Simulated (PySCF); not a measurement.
Geometries of 6 isomers of C7H8, from PySCF, PBE0-D3(BJ)/def2-SVP geometry optimisation, gas phase. One conformer each, no zero-point energy, no frequencies.

Question: Which isomer lies lowest at this level?
A.
```xyz
15
angstrom
C     -1.034   -0.980   -0.180
C      0.464   -1.113   -0.064
C      1.036    0.004    0.775
C      1.156    0.052   -0.727
C      0.082    1.156   -0.777
C     -1.132    0.525   -0.138
C     -0.039    1.107    0.724
H     -1.420   -1.399   -1.123
H     -1.564   -1.457    0.662
H      0.959   -2.087   -0.055
H      1.811   -0.123    1.532
H      2.042   -0.030   -1.357
H      0.053    2.013   -1.450
H     -2.091    1.044   -0.199
H     -0.179    1.919    1.438
```
B.
```xyz
15
angstrom
C      2.088    0.092   -0.461
C      0.921    0.612   -0.913
C     -0.169    0.127   -0.045
C      0.487   -0.730    0.961
C      1.817   -0.744    0.706
C     -1.560   -0.182   -0.588
C     -1.380    0.990    0.293
H      3.076    0.262   -0.890
H      0.778    1.276   -1.766
H     -0.041   -1.251    1.761
H      2.574   -1.288    1.273
H     -2.050   -1.073   -0.189
H     -1.711   -0.021   -1.658
H     -1.742    0.938    1.323
H     -1.402    1.990   -0.147
```
C.
```xyz
15
angstrom
C      2.533   -0.969    0.601
C      1.374   -0.730    0.860
C     -0.024   -0.440    1.138
C     -1.111   -0.984    0.151
C     -1.593    0.442   -0.076
C     -0.474    1.287   -0.595
C     -0.531    0.983    0.866
H      3.563   -1.184    0.382
H     -0.263   -0.749    2.167
H     -1.839   -1.622    0.670
H     -0.734   -1.517   -0.735
H     -2.639    0.746   -0.165
H     -0.746    2.312   -0.863
H      0.314    0.847   -1.217
H     -0.607    1.764    1.626
```
D.
```xyz
15
angstrom
C      4.379    0.485   -0.316
C      3.237    0.119   -0.109
C      1.949   -0.294    0.122
C      0.808   -0.667    0.333
C     -0.561   -1.099    0.562
C     -1.600   -0.321   -0.256
C     -1.659    1.157    0.088
H      5.388    0.806   -0.496
H     -0.788   -1.002    1.639
H     -0.633   -2.176    0.332
H     -1.376   -0.451   -1.328
H     -2.583   -0.790   -0.085
H     -2.405    1.679   -0.530
H     -1.932    1.312    1.144
H     -0.685    1.643   -0.079
```
E.
```xyz
15
angstrom
C      3.454    0.347    0.127
C      2.518   -0.369   -0.516
C      1.117   -0.194   -0.364
C     -0.088   -0.052   -0.243
C     -1.506    0.073   -0.128
C     -2.056    1.106    0.536
C     -2.326   -1.004   -0.785
H      4.517    0.157   -0.039
H      3.182    1.136    0.832
H      2.831   -1.153   -1.215
H     -3.141    1.201    0.623
H     -1.436    1.874    1.003
H     -3.401   -0.821   -0.649
H     -2.110   -1.052   -1.864
H     -2.080   -1.991   -0.364
```
F.
```xyz
15
angstrom
C      2.226   -0.195   -0.085
C      0.737   -0.011   -0.036
C     -0.118   -1.121   -0.012
C     -1.500   -0.962    0.053
C     -2.057    0.317    0.093
C     -1.220    1.430    0.067
C      0.163    1.265    0.002
H      2.612   -0.554    0.884
H      2.515   -0.939   -0.843
H      2.742    0.746   -0.318
H      0.309   -2.128   -0.046
H     -2.148   -1.842    0.069
H     -3.141    0.443    0.142
H     -1.645    2.436    0.095
H      0.813    2.144   -0.020
```

Answer: F. That is `Cc1ccccc1`, 42.3 kcal/mol below the next.

```
                                   SMILES                                        atoms numbered as above      E (Eh)  relative (kcal/mol)  relative (kJ/mol)  dipole (D)
                                Cc1ccccc1                   [CH3:1][c:2]1[cH:3][cH:4][cH:5][cH:6][cH:7]1  -271.05556                  0.0                0.0        0.41
                          C1=CC2(C=C1)CC2            [CH:1]1=[CH:2][C:3]2([CH:4]=[CH:5]1)[CH2:6][CH2:7]2  -270.98810                 42.3              177.1        1.12
C1[C@H]2[C@@H]3[C@H]2[C@@H]2[C@H]1[C@H]32  [CH2:1]1[C@@H:2]2[C@H:3]3[C@@H:4]2[C@H:5]2[C@@H:6]1[C@@H:7]32  -270.96177                 58.9              246.3        0.02
                             C=CC#CC(=C)C                [CH2:1]=[CH:2][C:3]#[C:4][C:5](=[CH2:6])[CH3:7]  -270.93601                 75.0              313.9        0.28
              C#C[C@@H]1C[C@@H]2C[C@@H]21          [CH:1]#[C:2][C@@H:3]1[CH2:4][C@@H:5]2[CH2:6][C@H:7]12  -270.91613                 87.5              366.1        0.90
                                C#CC#CCCC                   [CH:1]#[C:2][C:3]#[C:4][CH2:5][CH2:6][CH3:7]  -270.91246                 89.8              375.7        1.30
```

As drawn, the lowest has an aromatic ring, which the highest lacks; the highest has a C≡C bond, which the lowest lacks.

Run times: 6 timed runs behind this (PBE0-D3(BJ)/def2-SVP geometry optimisation; inputs of 15 atoms) took 22 to 97 s of wall time each (median 44 s), on one thread (processor not recorded).
